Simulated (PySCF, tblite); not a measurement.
Isomers of C3H6N2Si, one GFN2-xTB conformer each. Single-point energies are computed at PBE0/pcSseg-1 (PySCF, gas phase, no added dispersion term), electronic only.

```tsv
SMILES	GFN2-xTB relative energy (kJ/mol)
C=C(C#N)[SiH2]N	183.6
C=NC[SiH2]C#N	271.5
C[SiH2]/N=C/C#N	190.6
[SiH3]n1cccn1	0.0
C[SiH2]/N=C\C#N	186.9
[SiH3]c1c[nH]cn1	41.1
```

Conformers: `[CH2:1]=[C:2]([C:3]#[N:4])[SiH2:5][NH2:6]` with C1–C2–Si5–N6 -147°, C2–Si5–N6–H -36° and -179°; `[CH2:1]=[N:2][CH2:3][SiH2:4][C:5]#[N:6]` with C1–N2–C3–Si4 112°, N2–C3–Si4–C5 177°; `[CH3:1][SiH2:2]/[N:3]=[CH:4]/[C:5]#[N:6]` with C1–Si2–N3–C4 119°; `[CH3:1][SiH2:2]/[N:3]=[CH:4]\[C:5]#[N:6]` with C1–Si2–N3–C4 -118°.

Question: What does PBE0/pcSseg-1 give for the same structures?

Answer: 
```csv
SMILES,PBE0/pcSseg-1 E (Eh),PBE0/pcSseg-1 (kJ/mol),GFN2-xTB (kJ/mol),point group
[SiH3]c1c[nH]cn1,-516.49141,0.0,41.1,Cs
[SiH3]n1cccn1,-516.48586,14.6,0.0,Cs
C=C(C#N)[SiH2]N,-516.47923,32.0,183.6,C1
C[SiH2]/N=C/C#N,-516.46725,63.5,190.6,C1
C[SiH2]/N=C\C#N,-516.46673,64.8,186.9,C1
C=NC[SiH2]C#N,-516.45265,101.8,271.5,C1
```

GFN2-xTB puts [SiH3]n1cccn1 lowest instead; measured from each level's own lowest isomer, the values differ by up to 169.7 kJ/mol (C=NC[SiH2]C#N: 271.5 against 101.8). As drawn, the lowest has an aromatic ring and an N–H bond, which the highest lacks; the highest has a C≡N group and a C=N bond, which the lowest lacks. Neighbours about 10 kJ/mol apart or less (C[SiH2]/N=C/C#N and C[SiH2]/N=C\C#N) can change places with a better method, another conformer or zero-point energy. C[SiH2]/N=C/C#N and C[SiH2]/N=C\C#N are stereoisomers, 1.3 kJ/mol apart in the conformers taken.

Question: Which frontier levels, dipoles and rotational constants go with these structures?

Answer: 
```csv
SMILES,"HOMO (eV, PBE0/pcSseg-1)",LUMO (eV),dipole (D),"A, B, C (MHz)"
[SiH3]c1c[nH]cn1,-6.85,0.55,4.14,"8745, 1966, 1635"
[SiH3]n1cccn1,-7.22,0.22,1.98,"8745, 2181, 1782"
C=C(C#N)[SiH2]N,-7.65,-1.71,3.30,"3837, 2470, 1587"
C[SiH2]/N=C/C#N,-7.94,-2.38,4.00,"9711, 1179, 1099"
C[SiH2]/N=C\C#N,-7.94,-2.41,2.22,"6459, 1491, 1394"
C=NC[SiH2]C#N,-7.73,-0.91,3.67,"10421, 1227, 1163"
```

Question: What happens when harmonic zero-point energies from GFN2-xTB frequencies are added?

Answer: 
```json
{"SMILES": "[SiH3]c1c[nH]cn1", "ZPE (kJ/mol)": "217.3", "electronic (kJ/mol)": "0.0", "with ZPE (kJ/mol)": "0.0"}
{"SMILES": "[SiH3]n1cccn1", "ZPE (kJ/mol)": "217.4", "electronic (kJ/mol)": "14.6", "with ZPE (kJ/mol)": "14.7"}
{"SMILES": "C=C(C#N)[SiH2]N", "ZPE (kJ/mol)": "214.2", "electronic (kJ/mol)": "32.0", "with ZPE (kJ/mol)": "28.9"}
{"SMILES": "C[SiH2]/N=C/C#N", "ZPE (kJ/mol)": "212.6", "electronic (kJ/mol)": "63.5", "with ZPE (kJ/mol)": "58.8"}
{"SMILES": "C[SiH2]/N=C\\C#N", "ZPE (kJ/mol)": "213.6", "electronic (kJ/mol)": "64.8", "with ZPE (kJ/mol)": "61.1"}
{"SMILES": "C=NC[SiH2]C#N", "ZPE (kJ/mol)": "212.9", "electronic (kJ/mol)": "101.8", "with ZPE (kJ/mol)": "97.4"}
```

The zero-point energies span 4.8 kJ/mol. The order is unchanged.

Wall-clock times with 12 atoms in the input: PBE0/pcSseg-1 NMR shielding in PySCF (6 runs), 18 to 32 s each. They ran on one thread of various Arm Neoverse and Intel Xeon processors. The times give a sense of scale. The hosts were shared with other jobs, which can slow a run.
